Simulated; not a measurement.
All-electron atom: neutral oganesson in [Rn] 5f14 6d9.5 7s2 7p6 7d0.5 (fractional occupations, a model configuration).

All-electron calculation, scalar-relativistic Kohn-Sham, r2SCAN, spin-polarised, spherical densities, finite nucleus; open shells are filled with parallel spins first (spin-orbit coupling, left out, can overturn this in heavy ions); meta-GGA in the generalised Kohn-Sham scheme; Fermi nuclear charge, rms radius 6.14 fm (estimated from 0.836 A^(1/3) + 0.57 fm). Program: a radial shooting solver on a logarithmic mesh with Libxc functionals.

Energy parts (hartree):
part                        energy
total                  -54163.6999
kinetic                 75594.6543
electron-nucleus      -147809.1550
Hartree                 18805.2820
exchange-correlation     -754.4812

Orbitals (lengths in bohr, moments of r in powers of bohr; r(90%) holds 90 % of the orbital's charge):
orbital  occ.  eigenvalue (hartree)  r(90%)      <r^4>
1s down     1             -8191.970  0.0170  4.362e-08
1s up       1             -8191.970  0.0170  4.362e-08
2s up       1             -1717.271  0.0591  5.090e-06
2s down     1             -1717.269  0.0591  5.090e-06
2p up       3             -1235.047  0.0640  7.054e-06
2p down     3             -1235.045  0.0640  7.054e-06
3s up       1             -467.7454   0.144  0.0001842
3s down     1             -467.7449   0.144  0.0001842
3p up       3             -339.8720   0.164  0.0003033
3p down     3             -339.8716   0.164  0.0003033
3d up       5             -270.8166   0.157  0.0002509
3d down     5             -270.8154   0.157  0.0002509
4s up       1             -138.3382   0.298   0.003412
4s down     1             -138.3369   0.298   0.003412
4p up       3             -97.02494   0.343   0.006000
4p down     3             -97.02414   0.343   0.006000
4d up       5             -70.72564   0.363   0.007365
4d down     5             -70.72447   0.363   0.007365
4f up       7             -47.47160   0.353   0.006485
4f down     7             -47.47030   0.353   0.006484
5s up       1             -38.48629   0.573    0.04786
5s down     1             -38.48259   0.573    0.04786
5p up       3             -24.64060   0.675    0.09194
5p down     3             -24.63763   0.675    0.09195
5d up       5             -14.82768   0.767     0.1516
5d down     5             -14.82512   0.767     0.1516
6s up       1              -8.45343    1.13     0.7184
6s down     1              -8.44571    1.13     0.7163
5f up       7              -5.98004   0.908     0.2939
5f down     7              -5.97645   0.908     0.2933
6p up       3              -4.39949    1.41      1.760
6p down     3              -4.38382    1.41      1.757
6d up       5              -1.54514    1.87      5.415
6d down   4.5              -1.52787    1.88      5.458
7s up       1              -1.20383    2.53      18.16
7s down     1              -1.19343    2.54      18.43
7p up       3              -0.38557    3.75      85.94
7p down     3              -0.38349    3.75      85.90
7d up     0.5              -0.01525    21.4      83700

The highest occupied level is 7d up at -0.415 eV. Summed over all electrons, <r^2> = 205.0 bohr^2, which gives a Langevin (diamagnetic) susceptibility term of -162 x 10^-6 cm^3/mol. The electron density at the nucleus is 7.182e+07 e/bohr^3 (large components only). The density falls to 0.001 e/bohr^3 at r = 4.62 bohr.

The calculation behind this took 0.32 s of wall time on one thread (processor not recorded).
